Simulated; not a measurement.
A set of 12 reactions (group exchange), with CCSD(T)/CBS values in kJ/mol:

| reaction | ΔE |
| --- | --- |
| `[CH3][SnH2][SiH2]F` + `COC` → `COC[SiH2]F` + `[CH3][SnH3]` | 37.9 |
| `[SeH][SnH2][SeH]` + `FC[SiH3]` → `FC([SiH3])[SeH]` + `[SeH][SnH3]` | 119.7 |
| `C/C=C(\F)CF` + `[CH3][GeH2][F]` → `FC[CH2][GeH2][F]` + `C/C=C\F` | 12.8 |
| `CC(=O)C#N` + `B1CC[SiH2]1` → `C[SiH]1BCC1` + `N#CC=O` | -0.6 |
| `COCBC=N` + `CBF` → `CB(F)BC=N` + `COC` | 34.2 |
| `[Cl][Ge]([Cl])([Cl])[SeH]` + `C#C` → `C#[C][Ge]([Cl])([Cl])[Cl]` + H₂Se | 47.3 |
| `[SiH3][Se]BCl` + CH₄ → `[SiH3][SeH]` + `CBCl` | 70.8 |
| `C=N[CH2][GeH3]` + `CC(C)Cl` → `C[CH](Cl)[GeH3]` + `C=NCC` | 9.7 |
| `C/C=N\C[TeH]` + `[OH][Al]1[O][SiH2]1` → `C[SiH]1[O][Al]1[OH]` + `C=NC[TeH]` | -37.0 |
| `CC(O)CO` + `CCl` → `CCCl` + `OCCO` | 10.0 |
| `COB(S)Br` + CH₄ → `COB(C)Br` + H₂S | 54.5 |
| `BCCCl` + `CSC=O` → `CSC(=O)CCl` + `BC` | -12.5 |

Gas-phase electronic energies from the program, PBE0-D4/def2-TZVP geometries. CCSD(T)/CBS is the MP2 limit (def2-TZVPP, def2-QZVPP) plus CCSD(T) − MP2 in def2-TZVPP, frozen cores. This one scheme is used for every species. Double bonds are as drawn, so ΔE can hold a change between cis and trans. DFT in def2-TZVPP. B3LYP here is the variant with VWN-RPA as its local correlation; programs differ in this. Elements past krypton have def2 core potentials. For Br, Ge, Se, Sn, Te outer-core shells are correlated without core-valence functions, which leaves a few kJ/mol of doubt a bond. Scalar relativity is left out up to krypton. One conformer a species, not always the lowest.

Problem. Give the mean, mean absolute and largest difference (level minus CCSD(T)/CBS, kJ/mol) for: PBE-D4, r2SCAN-D4, PBE0-D4, B3LYP-D4, ωB97X-V, ωB97M-V, B2PLYP, r2SCAN, PBE0, HF/def2-TZVPP, HF/def2-QZVPP, MP2/def2-QZVPP, HF/CBS(def2), MP2/CBS(def2). (Best estimate.)

Solution. Computed: 
| level | mean | mean absolute | largest |
| --- | --- | --- | --- |
| PBE-D4 | -0.9 | 4.8 | -13.4 |
| r2SCAN-D4 | -0.5 | 4.0 | -9.1 |
| PBE0-D4 | 0.0 | 3.0 | -7.0 |
| B3LYP-D4 | -0.3 | 2.6 | 5.3 |
| ωB97X-V | -1.2 | 3.1 | -7.9 |
| ωB97M-V | -1.2 | 2.9 | -7.5 |
| B2PLYP | -0.6 | 2.0 | -3.6 |
| r2SCAN | -0.5 | 4.1 | -9.2 |
| PBE0 | -0.3 | 3.3 | -6.8 |
| HF/def2-TZVPP | 0.3 | 6.8 | -18.3 |
| HF/def2-QZVPP | 0.3 | 7.0 | -19.3 |
| MP2/def2-QZVPP | 1.2 | 2.0 | 6.5 |
| HF/CBS(def2) | 0.3 | 7.0 | -19.5 |
| MP2/CBS(def2) | 1.9 | 2.5 | 7.2 |

The largest T1 diagnostic in the set is 0.016, for `CSC=O` (customary mark 0.02).

CCSD(T)/CBS is a level of theory with its own doubt, and the functionals carry their triple-zeta basis error, so these figures describe this set and don't rank the functionals.

Wall times of runs on species here (3 to 14 atoms): PBE-D4/def2-TZVPP single point (46 runs), 0.2 to 17 s each on 2 to 4 threads; B3LYP-D4/def2-TZVPP single point (46 runs), 0.25 to 28 s each on 2 to 4 threads; B97M-V/def2-TZVPP single point (31 runs), 0.55 to 19 s each on 2 to 4 threads; CCSD(T)/def2-QZVPP single point (9 runs), 4.8 to 28 s each on 2 threads, plus one NVIDIA H100 GPU for 4 of the runs; PBE0-D4/def2-TZVP relaxation (46 runs), 0.6 s to 2.8 min each on 2 to 4 threads, plus one NVIDIA H100 GPU for 2 of the runs; CCSD(T)/def2-TZVPP single point (46 runs), 0.3 s to 15 min each on 2 to 4 threads, plus one NVIDIA H100 GPU for 3 of the runs. They ran on various AMD EPYC, Arm Neoverse and Intel Xeon processors (where recorded). Some hosts and some GPUs were shared with other jobs. The program was a development build.
